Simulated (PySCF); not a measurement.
PySCF input file for C4H9FSi, SMILES CC1(F)C[SiH2]C1, PBE/def2-TZVP. Coordinates come from a PBE0-D3(BJ)/def2-SVP optimisation. This is a generated structure with no PubChem entry under its InChIKey; it may be hypothetical.

```python
import numpy as np
from pyscf import gto, scf, dft, lo
from pyscf.data import radii
from pyscf.prop.polarizability import rks as pol

mol = gto.M(
    atom='''
    C     1.32091900   -1.31328475   -0.00000002
    C    -0.06634943   -0.70416766   -0.00000000
    F    -0.97677475   -1.74919575    0.00000001
    C    -0.29741874    0.25621374   -1.18816774
    Si    0.09415524    1.68242650   -0.00000000
    C    -0.29741870    0.25621373    1.18816774
    H     1.45462725   -1.93985206   -0.89394747
    H     1.45462727   -1.93985207    0.89394742
    H     2.09963236   -0.53566509   -0.00000003
    H    -1.37370419    0.26948849   -1.42404573
    H     0.26806364    0.04261770   -2.10524095
    H     1.51806649    2.13332541   -0.00000002
    H    -0.80126588    2.87677188    0.00000002
    H     0.26806370    0.04261770    2.10524093
    H    -1.37370414    0.26948848    1.42404578
    ''',
    basis='def2-TZVP',
    charge=0,
    spin=0,
    symmetry=True,
    max_memory=1600,
    verbose=4,
)
mf = dft.RKS(mol, xc='pbe').density_fit(auxbasis='def2-universal-jkfit')
mf.grids.level = 3
mf.conv_tol = 1e-10
mf.max_cycle = 100
mf.kernel()
mf.analyze()

# [left out here: the lines that compute and print the populations, bond orders and multipoles]
```

Log of the run:

```
PySCF version 2.14.0

[INPUT] verbose = 4
[INPUT] num. atoms = 15
[INPUT] num. electrons = 56
[INPUT] charge = 0
[INPUT] spin (= nelec alpha-beta = 2S) = 0
[INPUT] symmetry True subgroup None
[INPUT] Mole.unit = angstrom
[INPUT] Symbol           X                Y                Z      unit          X                Y                Z       unit  Magmom
[INPUT]  1 C      1.320919000000  -1.313284750000  -0.000000020000 AA    2.496175142734  -2.481748501068  -0.000000037795 Bohr   0.0
[INPUT]  2 C     -0.066349430000  -0.704167660000   0.000000000000 AA   -0.125382251221  -1.330684023176   0.000000000000 Bohr   0.0
[INPUT]  3 F     -0.976774750000  -1.749195750000   0.000000010000 AA   -1.845836762891  -3.305500905753   0.000000018897 Bohr   0.0
[INPUT]  4 C     -0.297418740000   0.256213740000  -1.188167740000 AA   -0.562039962913   0.484173797951  -2.245311618643 Bohr   0.0
[INPUT]  5 Si     0.094155240000   1.682426500000   0.000000000000 AA    0.177927616793   3.179325309711   0.000000000000 Bohr   0.0
[INPUT]  6 C     -0.297418700000   0.256213730000   1.188167740000 AA   -0.562039887324   0.484173779053   2.245311618643 Bohr   0.0
[INPUT]  7 H      1.454627250000  -1.939852060000  -0.893947470000 AA    2.748847115829  -3.665789115573  -1.689315888048 Bohr   0.0
[INPUT]  8 H      1.454627270000  -1.939852070000   0.893947420000 AA    2.748847153624  -3.665789134471   1.689315793562 Bohr   0.0
[INPUT]  9 H      2.099632360000  -0.535665090000  -0.000000030000 AA    3.967730122674  -1.012260314590  -0.000000056692 Bohr   0.0
[INPUT] 10 H     -1.373704190000   0.269488490000  -1.424045730000 AA   -2.595924695267   0.509259439823  -2.691056418556 Bohr   0.0
[INPUT] 11 H      0.268063640000   0.042617700000  -2.105240950000 AA    0.506566863554   0.080535781059  -3.978328821719 Bohr   0.0
[INPUT] 12 H      1.518066490000   2.133325410000  -0.000000020000 AA    2.868729904980   4.031400759475  -0.000000037795 Bohr   0.0
[INPUT] 13 H     -0.801265880000   2.876771880000   0.000000020000 AA   -1.514173066159   5.436310976050   0.000000037795 Bohr   0.0
[INPUT] 14 H      0.268063700000   0.042617700000   2.105240930000 AA    0.506566976938   0.080535781059   3.978328783925 Bohr   0.0
[INPUT] 15 H     -1.373704140000   0.269488480000   1.424045780000 AA   -2.595924600781   0.509259420925   2.691056513043 Bohr   0.0

nuclear repulsion = 315.068122584636
point group symmetry = Cs
symmetry origin: [-3.71196210e-09  1.68725554e-09 -2.69960877e-09]
symmetry axis x: [ 1.00000000e+00 -3.37497484e-10 -4.67730069e-10]
symmetry axis y: [-3.37497485e-10 -1.00000000e+00 -6.55046590e-10]
symmetry axis z: [ 4.67730068e-10 -6.55046584e-10  1.00000000e+00]
num. orbitals of irrep A' = 152
num. orbitals of irrep A" = 94
number of shells = 104
number of NR pGTOs = 365
number of NR cGTOs = 246
basis = def2-TZVP
ecp = {}


[settings echo left out]
init E= -547.083112581749
HOMO (A') = -0.334685158360888  LUMO (A") = -0.0550905994637656  gap/eV = 7.60816
cycle= 1 E= -546.681716839246  delta_E= 0.401  |g|= 0.756  |ddm|= 2.88
HOMO (A') = -0.150941014134951  LUMO (A") = 0.0102939261754607  gap/eV = 4.38743
cycle= 2 E= -546.416526714446  delta_E= 0.265  |g|= 1.31  |ddm|= 2.85
HOMO (A') = -0.259749716207636  LUMO (A") = -0.0121715443565709  gap/eV = 6.73695
cycle= 3 E= -546.803403197548  delta_E= -0.387  |g|= 0.137  |ddm|= 2.33
HOMO (A') = -0.25501469788526  LUMO (A") = -0.0193188766253556  gap/eV = 6.41361
cycle= 4 E= -546.806930518284  delta_E= -0.00353  |g|= 0.0662  |ddm|= 0.208
HOMO (A') = -0.256392347574307  LUMO (A") = -0.0192762170384366  gap/eV = 6.45226
cycle= 5 E= -546.807761207883  delta_E= -0.000831  |g|= 0.0136  |ddm|= 0.0626
HOMO (A') = -0.256730180755102  LUMO (A") = -0.0187811689856616  gap/eV = 6.47492
cycle= 6 E= -546.807803006633  delta_E= -4.18e-05  |g|= 0.00809  |ddm|= 0.0181
HOMO (A') = -0.256405335005291  LUMO (A") = -0.0185746644444595  gap/eV = 6.47170
cycle= 7 E= -546.807816445527  delta_E= -1.34e-05  |g|= 0.000616  |ddm|= 0.00585
HOMO (A') = -0.25648254988366  LUMO (A") = -0.0186433167972648  gap/eV = 6.47194
cycle= 8 E= -546.80781651571  delta_E= -7.02e-08  |g|= 0.000395  |ddm|= 0.00103
HOMO (A') = -0.256459101983153  LUMO (A") = -0.0186323448998227  gap/eV = 6.47160
cycle= 9 E= -546.807816551267  delta_E= -3.56e-08  |g|= 9.29e-05  |ddm|= 0.000394
HOMO (A') = -0.25646221553964  LUMO (A") = -0.0186269519239435  gap/eV = 6.47183
cycle= 10 E= -546.807816553596  delta_E= -2.33e-09  |g|= 2.33e-05  |ddm|= 0.000114
HOMO (A') = -0.25646402502853  LUMO (A") = -0.0186292997357551  gap/eV = 6.47181
cycle= 11 E= -546.807816553728  delta_E= -1.32e-10  |g|= 1.03e-05  |ddm|= 3.71e-05
HOMO (A') = -0.256463132092539  LUMO (A") = -0.01862861640425  gap/eV = 6.47181
cycle= 12 E= -546.807816553755  delta_E= -2.71e-11  |g|= 7.12e-07  |ddm|= 1.22e-05
HOMO (A') = -0.256463121372405  LUMO (A") = -0.0186286416492258  gap/eV = 6.47181
Extra cycle  E= -546.807816553755  delta_E= -1.14e-13  |g|= 8.37e-07  |ddm|= 1.74e-06
[...]
pop of  3 C 2s            1.07577
pop of  3 C 3s            0.00156
pop of  3 C 4s            0.00193
pop of  3 C 5s            0.00015
pop of  3 C 2px           1.14095
pop of  3 C 2py           1.14342
pop of  3 C 2pz           1.08445
pop of  3 C 3px           0.00188
pop of  3 C 3py           0.00237
pop of  3 C 3pz           0.00228
pop of  3 C 4px           0.00036
pop of  3 C 4py           0.00057
pop of  3 C 4pz           0.00037
pop of  3 C 3dxy          0.00037
pop of  3 C 3dyz          0.00107
pop of  3 C 3dz^2         0.00144
pop of  3 C 3dxz          0.00081
pop of  3 C 3dx2-y2       0.00099
pop of  3 C 4dxy          0.00023
pop of  3 C 4dyz          0.00026
pop of  3 C 4dz^2         0.00028
pop of  3 C 4dxz          0.00052
pop of  3 C 4dx2-y2       0.00034
pop of  3 C 4f-3          0.00003
pop of  3 C 4f-2          0.00010
pop of  3 C 4f-1          0.00018
pop of  3 C 4f+0          0.00017
pop of  3 C 4f+1          0.00052
pop of  3 C 4f+2          0.00068
pop of  3 C 4f+3          0.00030
pop of  4 Si 1s           1.99998
pop of  4 Si 2s           1.99956
pop of  4 Si 3s           1.07477
pop of  4 Si 4s           0.00317
pop of  4 Si 5s           0.00031
pop of  4 Si 2px          1.99978
pop of  4 Si 2py          1.99978
pop of  4 Si 2pz          1.99978
pop of  4 Si 3px          0.84144
pop of  4 Si 3py          0.75531
pop of  4 Si 3pz          0.71541
pop of  4 Si 4px          0.00619
pop of  4 Si 4py          0.00669
pop of  4 Si 4pz          0.00478
pop of  4 Si 5px          0.00056
pop of  4 Si 5py          0.00086
pop of  4 Si 5pz          0.00069
pop of  4 Si 6px          0.00008
pop of  4 Si 6py          0.00011
pop of  4 Si 6pz          0.00010
pop of  4 Si 3dxy         0.00501
pop of  4 Si 3dyz         0.00720
pop of  4 Si 3dz^2        0.00529
pop of  4 Si 3dxz         0.00154
pop of  4 Si 3dx2-y2      0.00523
pop of  4 Si 4dxy         0.00302
pop of  4 Si 4dyz         0.00141
pop of  4 Si 4dz^2        0.00156
pop of  4 Si 4dxz         0.00035
pop of  4 Si 4dx2-y2      0.00161
pop of  4 Si 4f-3         0.00061
pop of  4 Si 4f-2         0.00004
pop of  4 Si 4f-1         0.00047
pop of  4 Si 4f+0         0.00003
pop of  4 Si 4f+1         0.00016
pop of  4 Si 4f+2         0.00007
pop of  4 Si 4f+3         0.00053
pop of  5 C 1s            1.99985
pop of  5 C 2s            1.07577
pop of  5 C 3s            0.00156
pop of  5 C 4s            0.00193
pop of  5 C 5s            0.00015
pop of  5 C 2px           1.14095
pop of  5 C 2py           1.14342
pop of  5 C 2pz           1.08445
pop of  5 C 3px           0.00188
pop of  5 C 3py           0.00237
pop of  5 C 3pz           0.00228
pop of  5 C 4px           0.00036
pop of  5 C 4py           0.00057
pop of  5 C 4pz           0.00037
pop of  5 C 3dxy          0.00037
pop of  5 C 3dyz          0.00107
pop of  5 C 3dz^2         0.00144
pop of  5 C 3dxz          0.00081
pop of  5 C 3dx2-y2       0.00099
pop of  5 C 4dxy          0.00023
pop of  5 C 4dyz          0.00026
pop of  5 C 4dz^2         0.00028
pop of  5 C 4dxz          0.00052
pop of  5 C 4dx2-y2       0.00034
pop of  5 C 4f-3          0.00003
pop of  5 C 4f-2          0.00010
pop of  5 C 4f-1          0.00018
pop of  5 C 4f+0          0.00017
pop of  5 C 4f+1          0.00052
pop of  5 C 4f+2          0.00068
pop of  5 C 4f+3          0.00030
pop of  6 H 1s            0.86965
pop of  6 H 2s            0.00423
pop of  6 H 3s            0.00255
pop of  6 H 2px           0.00006
pop of  6 H 2py           0.00025
pop of  6 H 2pz           0.00036
pop of  7 H 1s            0.86965
pop of  7 H 2s            0.00423
pop of  7 H 3s            0.00255
pop of  7 H 2px           0.00006
pop of  7 H 2py           0.00025
pop of  7 H 2pz           0.00036
pop of  8 H 1s            0.87202
pop of  8 H 2s            0.00341
pop of  8 H 3s            0.00234
pop of  8 H 2px           0.00046
pop of  8 H 2py           0.00029
pop of  8 H 2pz           0.00006
pop of  9 H 1s            0.85604
pop of  9 H 2s            0.00426
pop of  9 H 3s            0.00254
pop of  9 H 2px           0.00050
pop of  9 H 2py           0.00019
pop of  9 H 2pz           0.00015
pop of  10 H 1s           0.87076
pop of  10 H 2s           0.00346
pop of  10 H 3s           0.00249
pop of  10 H 2px          0.00021
pop of  10 H 2py          0.00013
pop of  10 H 2pz          0.00039
pop of  11 H 1s           1.07874
pop of  11 H 2s           0.00281
pop of  11 H 3s           0.00054
pop of  11 H 2px          0.00283
pop of  11 H 2py          0.00029
pop of  11 H 2pz          0.00004
pop of  12 H 1s           1.07172
pop of  12 H 2s           0.00327
pop of  12 H 3s           0.00049
pop of  12 H 2px          0.00118
pop of  12 H 2py          0.00190
pop of  12 H 2pz          0.00003
pop of  13 H 1s           0.87076
pop of  13 H 2s           0.00346
pop of  13 H 3s           0.00249
pop of  13 H 2px          0.00021
pop of  13 H 2py          0.00013
pop of  13 H 2pz          0.00039
pop of  14 H 1s           0.85604
pop of  14 H 2s           0.00426
pop of  14 H 3s           0.00254
pop of  14 H 2px          0.00050
pop of  14 H 2py          0.00019
pop of  14 H 2pz          0.00015
 [note: PySCF takes these on meta-Lowdin orbitals]
 ** Mulliken atomic charges  **
charge of    0C =     -0.35903
charge of    1C =      0.32252
charge of    2F =     -0.31282
charge of    3C =     -0.46416
charge of    4Si =      0.55655
charge of    5C =     -0.46416
charge of    6H =      0.12290
charge of    7H =      0.12290
charge of    8H =      0.12141
charge of    9H =      0.13632
charge of   10H =      0.12255
charge of   11H =     -0.08525
charge of   12H =     -0.07860
charge of   13H =      0.12255
charge of   14H =      0.13632
Dipole moment(X, Y, Z, Debye):  0.85695,  0.85007, -0.00000
Mulliken charges [-0.4225  0.3191 -0.1987 -0.3074  0.1321 -0.3074  0.1234  0.1234  0.1269
  0.114   0.1144 -0.0204 -0.0255  0.1144  0.114 ] spin [0. 0. 0. 0. 0. 0. 0. 0. 0. 0. 0. 0. 0. 0. 0.]
lowdin charges [-0.2672 -0.4571  0.1426 -0.3086  0.2894 -0.3086  0.1315  0.1315  0.1355
  0.1531  0.132  -0.0285 -0.0307  0.132   0.1531] spin [0. 0. 0. 0. 0. 0. 0. 0. 0. 0. 0. 0. 0. 0. 0.]
meta_lowdin charges [-0.359   0.3225 -0.3128 -0.4642  0.5565 -0.4642  0.1229  0.1229  0.1214
  0.1363  0.1226 -0.0852 -0.0786  0.1226  0.1363] spin [0. 0. 0. 0. 0. 0. 0. 0. 0. 0. 0. 0. 0. 0. 0.]
IAO charges [-0.4417  0.3193 -0.3235 -0.5637  0.7022 -0.5637  0.1528  0.1528  0.1485
  0.1653  0.151  -0.1117 -0.1041  0.151   0.1653] spin [0. 0. 0. 0. 0. 0. 0. 0. 0. 0. 0. 0. 0. 0. 0.]
bond order C1-C2: Mayer 0.975, Wiberg (Lowdin) 1.213
bond order C1-F3: Mayer -0.018, Wiberg (Lowdin) 0.117
bond order C2-F3: Mayer 1.067, Wiberg (Lowdin) 1.595
bond order C1-C4: Mayer 0.016, Wiberg (Lowdin) 0.137
bond order C2-C4: Mayer 0.944, Wiberg (Lowdin) 1.133
bond order C2-Si5: Mayer 0.095, Wiberg (Lowdin) 0.350
bond order C4-Si5: Mayer 0.993, Wiberg (Lowdin) 1.098
bond order C1-C6: Mayer 0.016, Wiberg (Lowdin) 0.137
bond order C2-C6: Mayer 0.944, Wiberg (Lowdin) 1.133
bond order C4-C6: Mayer -0.020, Wiberg (Lowdin) 0.214
bond order Si5-C6: Mayer 0.993, Wiberg (Lowdin) 1.098
bond order C1-H7: Mayer 0.969, Wiberg (Lowdin) 0.889
bond order C1-H8: Mayer 0.969, Wiberg (Lowdin) 0.889
bond order C1-H9: Mayer 0.945, Wiberg (Lowdin) 0.880
bond order C4-H10: Mayer 0.923, Wiberg (Lowdin) 0.834
bond order C4-H11: Mayer 0.943, Wiberg (Lowdin) 0.872
bond order Si5-H12: Mayer 0.934, Wiberg (Lowdin) 0.926
bond order Si5-H13: Mayer 0.937, Wiberg (Lowdin) 0.932
bond order C6-H14: Mayer 0.943, Wiberg (Lowdin) 0.872
bond order C6-H15: Mayer 0.923, Wiberg (Lowdin) 0.834
dipole / D [ 0.857   0.8501 -0.    ] traceless quadrupole (Buckingham) / D A [[ 1.0263 -4.2592 -0.    ]
 [-4.2592 -4.4115  0.    ]
 [-0.      0.      3.3852]]
ESP charges [-0.6337  0.8099 -0.329  -0.6423  0.4256 -0.6423  0.1604  0.1604  0.1679
  0.1825  0.1683 -0.0931 -0.0852  0.1683  0.1825]
Isotropic polarizability 74.9469413365
Polarizability anisotropy 15.6536306217
```

The calculation finished and met its thresholds.
